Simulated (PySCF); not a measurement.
**C4H10CuNS: core ionisation energies**

Cu(THT)(NH2), C₄H₁₀CuNS (singlet state).
Z-matrix (Å and degrees, PBE0-D3(BJ)/def2-SVP geometry), rows numbered from 1:
```
Cu
S   1  2.2203
C   2  1.8508  1   99.90
C   3  1.5265  2  106.57  1  -103.65
C   4  1.5242  3  107.71  2    29.99
C   5  1.5180  4  105.81  3   -48.58
H   3  1.0986  2  108.42  1   134.31
H   3  1.0980  2  107.55  1    17.00
H   4  1.1005  3  110.55  2   152.93
H   4  1.1023  3  109.66  2   -89.01
H   5  1.1031  4  110.30  3    69.45
H   5  1.1012  4  112.17  3  -170.07
H   6  1.0979  2  108.22  1   -44.79
H   6  1.1009  2  108.10  1  -162.65
N   1  1.8296  2  171.47  3    52.24
H  15  1.0234  1  110.81  2  -125.35
H  15  1.0235  1  110.56  2   120.26
```

Level of theory: PySCF, delta-SCF UKS SCAN, pcX-2 on the ionised atom (unc-x2c-TZVPall on a metal), pcseg-1 elsewhere, spin-free X2C. Vertical ΔSCF values, vacuum level as zero.

Question: What binding energy does each computed site have?

Answer: 
```json
{"atom(s)": "Cu1", "environment": "copper bonded to N and S", "level": "Cu 2p3/2", "binding energy (eV)": "937.28", "2p1/2 (eV)": "957.94", "above the level's lowest (eV)": "0.00", "count": "1"}
{"atom(s)": "S2", "environment": "sulfur bonded to 2 C and Cu", "level": "S 1s", "binding energy (eV)": "2477.78", "2p1/2 (eV)": "–", "above the level's lowest (eV)": "0.00", "count": "1"}
{"atom(s)": "C3/C6", "environment": "carbon bonded to C, S and 2 H", "level": "C 1s", "binding energy (eV)": "291.41", "2p1/2 (eV)": "–", "above the level's lowest (eV)": "+0.05", "count": "2"}
{"atom(s)": "C4/C5", "environment": "carbon bonded to 2 C and 2 H", "level": "C 1s", "binding energy (eV)": "291.36", "2p1/2 (eV)": "–", "above the level's lowest (eV)": "0.00", "count": "2"}
{"atom(s)": "N15", "environment": "nitrogen bonded to Cu and 2 H", "level": "N 1s", "binding energy (eV)": "402.23", "2p1/2 (eV)": "–", "above the level's lowest (eV)": "0.00", "count": "1"}
```

The 2 C 1s values lie within 0.05 eV of each other; Gaussian lines of 0.5 eV full width would blend them into one maximum.

Question: Express the binding energy of C 1s of C3/C6 in atomic units and per mole.

Answer: 291.41 eV = 10.7091 Eh = 28117 kJ/mol.

One atom of each set of topologically equivalent atoms was ionised and stands for the set; in this conformer not all members are related by symmetry, and their own values weren't computed. Not every level is listed. The unrestricted hole states depart most from a pure doublet (⟨S²⟩ = 0.75; over 0.85 named) for C 1s of C3/C6 (0.92), which makes this value less certain. The 2p values aren't plain energy differences: one relaxed spin-free 2p hole is combined with a matrix within the shell (ground-state 2p orbital-energy differences and spin–orbit coupling). 2p3/2, the mean of its two sublevels, lies a third of the splitting below the shell's mean and 2p1/2 two thirds above it; the statistical areas are 2:1. 2p1/2 minus 2p3/2 (ligand field included): Cu 20.65 eV. Satellites of the metal's 2p lines aren't described. Isolated species at its PBE0-D3(BJ)/def2-SVP geometry, gas phase. Metal 2p energies of this one-determinant scheme are less reliable than its 1s energies.

Timing: the PySCF run behind this (17 atoms in its input) needed 1.8 min of wall time on one thread of Arm Neoverse V1, with a peak memory of 0.88 GiB. The host was shared with other jobs.
